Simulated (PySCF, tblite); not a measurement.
Isomers of C4H9PSi, one GFN2-xTB conformer each. Single-point energies are computed at PBE0/pcSseg-1 (PySCF, gas phase, no added dispersion term), electronic only.

Question: Rank them by PBE0/pcSseg-1 energy, lowest first (kcal/mol).
A. `C[Si](C)(C)C#P`
B. `[CH2:1]=[CH:2][C:3](=[CH2:4])[SiH2:5][PH2:6]` with C1–C2–C3–C4 180°, C2–C3–Si5–P6 175°, C3–Si5–P6–H 178° and 85°

Answer: A (0.0), B (27.8).

As drawn, the higher has a C=C bond outside aromatic rings, which the lower lacks. GFN2-xTB itself gives, in the same order: 10.3, 0.0. GFN2-xTB puts C=CC(=C)[SiH2]P lowest instead.

Q: Which frontier levels, dipoles and rotational constants go with these structures?

A: 
```tsv
SMILES	HOMO (eV, PBE0/pcSseg-1)	LUMO (eV)	dipole (D)	A, B, C (MHz)
C[Si](C)(C)C#P	-7.67	-1.46	1.19	3044, 1198, 1198
C=CC(=C)[SiH2]P	-7.07	-1.09	0.97	4798, 1234, 1000
```

Q: What happens when harmonic zero-point energies from GFN2-xTB frequencies are added?

A: 
```tsv
SMILES	ZPE (kcal/mol)	electronic (kcal/mol)	with ZPE (kcal/mol)
C[Si](C)(C)C#P	73.2	0.0	0.0
C=CC(=C)[SiH2]P	67.3	27.8	21.9
```

The zero-point energies span 5.9 kcal/mol. The order is unchanged.

Wall times with 15 atoms in the input: PBE0/pcSseg-1 NMR shielding in PySCF (2 runs), 19 to 45 s each. They ran on one thread of Arm Neoverse N1 or Arm Neoverse V1. The times give a sense of scale. The hosts were shared with other jobs.
